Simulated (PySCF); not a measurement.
Work out the structure from these simulated measurements.

Elements present: C, F, Ge and H. Monoisotopic mass: 149.9900 u.

- 13C NMR: chemical shifts (computed TMS as zero) by class: 103.7 (1 C), 33.0 (2 C), 1.2 (1 C) ppm [GIAO PBE/pcSseg-2]
- Triplet: lowest triplet excitation (Tamm–Dancoff): 6.45 eV [TDA B3LYP/def2-SVPD]
- Rotational structure: rotational constants A, B, C: 5.716, 1.542, 1.498 GHz [PBE0-D3(BJ)/def2-SVP]
- UV, first state: lowest singlet excitation: 6.94 eV (179 nm, f = 0.008) [TDDFT B3LYP/def2-SVPD]
- XPS: C1s 290.0 (×2), C1s 290.3, C1s 292.7, F1s 691.9 eV [ΔSCF SCAN, pcX-2 on the ionised atom, pcseg-1 elsewhere, spin-free X2C]
- 1H NMR: chemical shifts (computed TMS as zero) by class: 5.65 (1 H), 5.45 (1 H), 1.81 (2 H), 1.78 (2 H), 0.52 (3 H) ppm [GIAO PBE/pcSseg-2]
- Valence photoelectron: vertical ionisation energy: 9.69 eV [ΔSCF B3LYP/def2-SVPD]
- Polarisability: 79.0 au [B3LYP/def2-SVPD]

Electronic properties: PySCF, gas phase, density fitting. Levels stand in brackets. The structure is a single PBE0-D3(BJ)/def2-SVP conformer in the gas phase; no vibrational or solvent corrections. The calculation (core ionisation apart) is non-relativistic and has no spin–orbit coupling, an omission that weighs most on germanium. NMR values are class means; diastereotopic atoms form classes of their own.

Question: Which formula fits the mass and the elements?

Answer: C4H9FGe (calculated 149.9900). No other formula that holds each of these elements comes within 0.0003 u with a fitting electron parity and a possible valence count.

Question: Give a SMILES that accounts for the data.

Answer: Numbering: `[CH3:1][Ge@H:2]1[CH2:3][C@H:4]([F:5])[CH2:6]1`. 4 carbons fall into 3 classes; from least to most shielded: sp3 C–F carbon [C4] (103.7 ppm), ring sp3 carbon bound to germanium [C3/C6] (33.0 ppm, 2 C), chain sp3 carbon bound to germanium [C1] (1.2 ppm). Hydrogen classes from least to most shielded: 1 H on an sp3 C–F carbon, C4 (5.65 ppm), 1 H on a germanium bonded to 3 C and H, Ge2 (5.45 ppm), 2 H on 2 like atoms (sp3 carbon bound to germanium), C3/C6 (1.81 ppm), 2 H on 2 like atoms (sp3 carbon bound to germanium), C3/C6 (1.78 ppm), 3 H on an sp3 carbon bound to germanium, C1 (0.52 ppm). The core levels belong to: C1s 290.0 eV, sp3 carbon bound to germanium [C3/C6]; C1s 290.3 eV, sp3 carbon bound to germanium [C1]; C1s 292.7 eV, sp3 C–F carbon [C4]; F1s 691.9 eV, alkyl fluorine [F5]. One atom of each topological class was ionised and stands for its class. No core level of Ge was computed. The first electron is taken from the HOMO, whose largest Löwdin shares are 0.17 on the germanium bonded to 3 C and H, 0.17 on the sp3 C–F carbon, 0.15 on an sp3 carbon bound to germanium and 0.14 on an sp3 carbon bound to germanium. By its constants the optimised geometry is an asymmetric top. Structure: `[CH3][Ge@H]1[CH2][C@H](F)[CH2]1`. Computed isomers that give other values at the same levels: `F[C@H]1C[CH2][GeH2][CH2]1` (13C chemical shifts (computed TMS as zero) by class: 103.7 (1 C), 39.5 (1 C), 21.4 (1 C), 8.1 (1 C) ppm); `[CH3][Ge@H]1[CH2][C@@H](F)[CH2]1` (rotational constant A: 3.773 GHz; this holds for the one conformer computed); `C=[C](C)[Ge@@H]([CH3])[F]` (13C chemical shifts (computed TMS as zero) by class: 159.7 (1 C), 134.6 (1 C), 24.8 (1 C), 0.1 (1 C) ppm). The assignments are read from this structure; whether some other isomer fits the data as well wasn't checked. NMR values of atoms bound to Ge lack the spin–orbit term that these neighbours bring.

Timing: 7 timed runs behind this (inputs of 15 atoms) took 38 s to 3.4 min of wall time each (median 1.7 min), on one thread of various Arm Neoverse processors. For example: PBE0-D3(BJ)/def2-SVP geometry optimisation (2 runs), 62 s to 1.7 min each; PBE/pcSseg-2 NMR shielding (3 runs), 79 s to 2.8 min each; TDDFT B3LYP/def2-SVPD, 3.4 min. This isn't a like-for-like benchmark. The hosts were shared with other jobs.
